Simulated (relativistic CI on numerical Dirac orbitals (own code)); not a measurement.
**Level scheme of Rf⁴⁺**

Calculated at this level of theory: Dirac-Coulomb-Breit CI, KLI orbitals optimised for each configuration, QED by a radiative potential, valence Slater integrals scaled by 0.85, P86 correlation energy added to each configuration (own radial code, finite nucleus).

Configuration list (outside the closed core [Xe] 4f14 5d10 6s2): 5f14 6p6, 5f13 6p6 6d, 5f13 6p6 7s, 5f14 6p5 6d, 5f13 6p6 5g, 5f13 6p6 7p, 5f14 6p5 6f, 5f14 6p5 7s, 5f13 6p6 8s, 5f13 6p6 7d, 5f13 6p6 6f, 5f13 6p6 8p, 5f13 6p6 9s, 5f14 6p5 7p, 5f13 6p6 7f, 5f13 6p6 8d, 5f13 6p6 9p, 5f14 6p5 8s, 5f14 6p5 7d. Double excitations out of closed p, d and f shells are left out; levels of such configurations are missing from the list, as are those of other unlisted configurations, and high levels can miss mixing partners.

| No. | Configuration | Term | J | E (cm⁻¹) | % | Lifetime (s) | jj configuration (%) |
| --- | --- | --- | --- | --- | --- | --- | --- |
| 1 | 5f14 6p6 | 1S | 0 | 0.0 | 100 |  | closed (100) |
| 2 | 5f13 6p6 6d | 3P° | 2 | 141613.9 | 81 |  | 5f7/2^7 6d3/2 (90) |
| 3 | 5f13 6p6 6d | 3H° | 5 | 147078.8 | 53 |  | 5f7/2^7 6d3/2 (98) |
| 4 | 5f13 6p6 6d | 3D° | 3 | 150373.0 | 48 |  | 5f7/2^7 6d3/2 (97) |
| 5 | 5f13 6p6 6d | 3G° | 4 | 152360.4 | 39 | 1.83e+00 | 5f7/2^7 6d3/2 (96) |
| 6 | 5f13 6p6 6d | 3H° | 6 | 155972.1 | 100 | 1.19e-01 | 5f7/2^7 6d5/2 (100) |
| 7 | 5f13 6p6 6d | 3P° | 1 | 157639.3 | 71 | 2.62e-09 | 5f7/2^7 6d5/2 (74) |
| 8 | 5f13 6p6 6d | 1D° | 2 | 157762.2 | 52 | 6.59e-02 | 5f7/2^7 6d5/2 (91) |
| 9 | 5f13 6p6 6d | 3F° | 4 | 161154.2 | 51 | 6.09e-02 | 5f7/2^7 6d5/2 (90) |
| 10 | 5f13 6p6 6d | 3D° | 3 | 162074.2 | 41 |  | 5f7/2^7 6d5/2 (94) |
| 11 | 5f13 6p6 6d | 3G° | 5 | 163345.2 | 85 | 6.11e-02 | 5f7/2^7 6d5/2 (98) |
| 12 | 5f13 6p6 6d | 3H° | 4 | 169958.1 | 80 | 6.12e-03 | 5f5/2^5 5f7/2^8 6d3/2 (94) |
| 13 | 5f13 6p6 7s | 3F° | 4 | 170805.5 | 94 | 1.10e-01 | 5f7/2^7 7s (94) |
| 14 | 5f13 6p6 7s | 1F° | 3 | 171367.6 | 52 |  | 5f7/2^7 7s (96) |
| 15 | 5f13 6p6 6d | 3F° | 2 | 172512.6 | 47 | 5.53e-03 | 5f5/2^5 5f7/2^8 6d3/2 (98) |
| 16 | 5f13 6p6 6d | 3P° | 0 | 172985.1 | 99 | 7.23e-03 | 5f5/2^5 5f7/2^8 6d5/2 (99) |
| 17 | 5f13 6p6 6d | 3G° | 3 | 177462.7 | 59 | 4.90e-03 | 5f5/2^5 5f7/2^8 6d3/2 (98) |
| 18 | 5f13 6p6 6d | 1P° | 1 | 178574.4 | 48 | 6.37e-10 | 5f5/2^5 5f7/2^8 6d3/2 (73) |
| 19 | 5f13 6p6 6d | 1P° | 1 | 180019.9 | 36 | 7.76e-10 | 5f5/2^5 5f7/2^8 6d5/2 (77) |
| 20 | 5f13 6p6 6d | 3H° | 5 | 181054.0 | 46 | 4.40e-03 | 5f5/2^5 5f7/2^8 6d5/2 (99) |
| 21 | 5f13 6p6 6d | 3D° | 2 | 182507.5 | 49 | 4.96e-03 | 5f5/2^5 5f7/2^8 6d5/2 (97) |
| 22 | 5f13 6p6 6d | 3F° | 3 | 185103.9 | 43 | 4.62e-03 | 5f5/2^5 5f7/2^8 6d5/2 (95) |
| 23 | 5f13 6p6 6d | 3G° | 4 | 186673.2 | 54 | 4.81e-03 | 5f5/2^5 5f7/2^8 6d5/2 (98) |
| 24 | 5f13 6p6 7s | 3F° | 2 | 194022.1 | 98 | 5.01e-03 | 5f5/2^5 5f7/2^8 7s (98) |
| 25 | 5f13 6p6 7s | 3F° | 3 | 194723.9 | 52 |  | 5f5/2^5 5f7/2^8 7s (96) |
| 26 | 5f13 6p6 7p | 3D | 3 | 229032.5 | 61 | 3.37e-10 | 5f7/2^7 7p1/2 (99) |
| 27 | 5f13 6p6 7p | 3G | 4 | 229491.5 | 44 | 3.41e-10 | 5f7/2^7 7p1/2 (100) |
| 28 | 5f14 6p5 6d | 3P° | 0 | 234465.5 | 99 | 2.22e-03 | 6p3/2^3 6d3/2 (99) |
| 29 | 5f14 6p5 6d | 3P° | 1 | 239669.6 | 79 | 1.20e-06 | 6p3/2^3 6d3/2 (83) |
| 30 | 5f14 6p5 6d | 3F° | 3 | 247450.2 | 57 | 1.52e-05 | 6p3/2^3 6d3/2 (98) |
| 31 | 5f14 6p5 6d | 3D° | 2 | 248000.4 | 53 | 2.27e-05 | 6p3/2^3 6d3/2 (73) |
| 32 | 5f14 6p5 6d | 3F° | 4 | 252103.0 | 99 | 6.99e-06 | 6p3/2^3 6d5/2 (99) |
| 33 | 5f13 6p6 7p | 3G | 3 | 252392.0 | 78 | 3.38e-10 | 5f5/2^5 5f7/2^8 7p1/2 (99) |
| 34 | 5f13 6p6 7p | 3F | 2 | 253274.6 | 41 | 3.43e-10 | 5f5/2^5 5f7/2^8 7p1/2 (99) |
| 35 | 5f14 6p5 6d | 1D° | 2 | 255088.8 | 57 | 1.14e-03 | 6p3/2^3 6d5/2 (64) |
| 36 | 5f13 6p6 7p | 3G | 5 | 257608.1 | 100 | 1.71e-10 | 5f7/2^7 7p3/2 (100) |
| 37 | 5f13 6p6 7p | 1D | 2 | 257904.2 | 63 | 1.75e-10 | 5f7/2^7 7p3/2 (99) |
| 38 | 5f13 6p6 7p | 1F | 3 | 259129.6 | 50 | 1.75e-10 | 5f7/2^7 7p3/2 (99) |
| 39 | 5f13 6p6 7p | 3F | 4 | 260108.7 | 74 | 1.72e-10 | 5f7/2^7 7p3/2 (100) |
| 40 | 5f14 6p5 6d | 3D° | 3 | 263619.2 | 66 | 1.28e-05 | 6p3/2^3 6d5/2 (99) |
| 41 | 5f14 6p5 7s | 3P° | 2 | 265679.6 | 85 | 6.55e-06 | 6p3/2^3 7s (85) |
| 42 | 5f14 6p5 7s | 1P° | 1 | 267093.7 | 60 | 3.84e-10 | 6p3/2^3 7s (92) |
| 43 | 5f13 6p6 7p | 3D | 1 | 279837.4 | 100 | 1.71e-10 | 5f5/2^5 5f7/2^8 7p3/2 (100) |
| 44 | 5f13 6p6 7p | 3G | 4 | 281446.6 | 53 | 1.72e-10 | 5f5/2^5 5f7/2^8 7p3/2 (100) |
| 45 | 5f13 6p6 7p | 3F | 2 | 282338.2 | 57 | 1.72e-10 | 5f5/2^5 5f7/2^8 7p3/2 (99) |

Energies count from the lowest computed level; ° marks odd parity; lifetimes are radiative, by E1, M1, E2 decay to levels of this space only; some are left blank where a channel outside the calculation adds to the decay or the decay crosses a small, uncertain gap. Filled j subshells are mostly left out of the jj labels.

The mean weight of the leading LS term, summed over parents, in these 45 levels is 66 %, and that of the leading jj configuration (from the same eigenvectors) 94 %, so jj coupling describes them better and the LS labels are nominal.

At this charge configurations can still be misplaced by up to about 7 % of their energy. Levels and lines within the n = 5 or 6 shells can be off by up to 10 % or somewhat more, and those that change n by about 2 %, since core polarisation is missing. Levels that differ in their count of f electrons can be misplaced by several ten thousand cm⁻¹, since the correlation energy of f electrons is missing or only estimated; rates across such gaps can be off by orders of magnitude.

LS names give the leading component of a level, which can be under half, so a name can repeat, a term be missing and a line seem to break the LS rules.

The calculation behind this took 2.3 s of wall time on one thread of Intel Xeon 6975P-C (Granite Rapids). The host was shared with other jobs.
